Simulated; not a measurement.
Relaxation of BH$_{6}$NOSn (10 atoms, charge 0, multiplicity 1), to a largest force component of 0.015 eV/Å in at most 40 steps.

The calculation used RKS r2SCAN-D4/def2-SVP.

```xyz
10
Properties=species:S:1:pos:R:3
B -0.608 1.560 0.880
Sn 0.356 0.182 -0.499
N 1.097 -1.381 0.581
O -0.873 -0.500 -1.819
H -1.168 2.568 0.417
H -0.686 1.402 2.027
H 1.685 1.008 -1.335
H 2.147 -1.389 0.448
H 0.836 -1.260 1.576
H -1.602 -1.010 -1.246
```

Problem. Where does it end, and by what steps?

Solution. It did not converge within its limit. The force dipped under the threshold on the way, but the program's further checks kept it going. After 39 steps the energy has fallen by 0.585 eV; H10 moved furthest, 0.76 Å.

| step | energy less start (eV) | largest force component (eV/Å) | accepted |
| --- | --- | --- | --- |
| 0 | 0.0000 | 3.426 | yes |
| 2 | -0.4857 | 1.387 | yes |
| 4 | -0.5220 | 0.506 | no |
| 6 | -0.5663 | 0.041 | yes |
| 8 | -0.5707 | 0.064 | yes |
| 10 | -0.4909 | 2.254 | no |
| 12 | -0.5738 | 0.038 | yes |
| 14 | -0.5763 | 0.046 | yes |
| 16 | -0.5789 | 0.281 | yes |
| 18 | -0.5815 | 0.079 | yes |
| 20 | -0.5833 | 0.053 | yes |
| 22 | -0.5840 | 0.036 | yes |
| 24 | -0.5841 | 0.113 | no |
| 26 | -0.5848 | 0.040 | yes |
| 28 | -0.5849 | 0.042 | yes |
| 30 | -0.5850 | 0.024 | yes |
| 32 | -0.5851 | 0.017 | yes |
| 34 | -0.5851 | 0.101 | no |
| 36 | -0.5851 | 0.098 | no |
| 38 | -0.5849 | 0.075 | no |
| 39 | -0.5853 | 0.028 | yes |

```xyz
10
Properties=species:S:1:pos:R:3
B -0.685 1.780 0.937
Sn 0.332 0.301 -0.427
N 1.148 -1.323 0.520
O -1.213 -0.473 -1.451
H -0.791 2.948 0.653
H -1.148 1.390 1.980
H 1.528 0.804 -1.560
H 2.160 -1.405 0.434
H 0.905 -1.420 1.505
H -1.053 -1.423 -1.560
```

Time of the run: 2.2 min on 2 threads of Arm Neoverse V1, on a shared host, peak memory 0.17 GiB.
